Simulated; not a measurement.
CH5Al2F, SMILES `[CH3][AlH][AlH][F]`. Charge 0, multiplicity 1.

```xyz
9

C    -0.1830   -0.8474   -1.5465
Al   -0.2963   -0.6206    0.3949
Al    0.3813    1.5635    1.6292
F     1.9880    1.6972    2.0343
H     0.3537   -1.7698   -1.7922
H    -1.1919   -0.9604   -1.9610
H     0.3014   -0.0208   -2.0693
H    -0.8539   -1.8568    1.2394
H    -0.4993    2.8150    2.0714
```

Task: List the harmonic frequencies (cm⁻¹, unscaled) at PBE0-D4/def2-TZVP. (Estimate.)

Result: Computed: 18, 31, 108, 133, 322, 378, 404, 541, 601, 642, 661, 761, 811, 1212, 1433, 1440, 1872, 1892, 3030, 3101, 3137.

Task: Is this a minimum?

Result: Yes, all 21 modes are real.

Task: Give the ideal-gas thermochemistry at 298.15 K and 1 bar (rigid rotor, harmonic oscillator; point group C1, symmetry number 1).

Result: Zero-point energy 134.7 kJ/mol; H(298) − E = 157.8 kJ/mol; entropy 379.6 J/(mol·K), of which translation 165.0, rotation 112.9, vibration 101.7; G(298) − E = 44.7 kJ/mol. Modes under 100 cm⁻¹ are hindered rotations or soft bends, so the harmonic entropy is rough.

Wall-clock times of runs on this molecule (9 atoms): PBE0-D4/def2-TZVP vibrational analysis, 2.3 min; PBE0-D4/def2-TZVP relaxation, 5.3 min. They ran on 2 threads of Arm Neoverse V1. The hosts were shared with other jobs. The program was a development build.
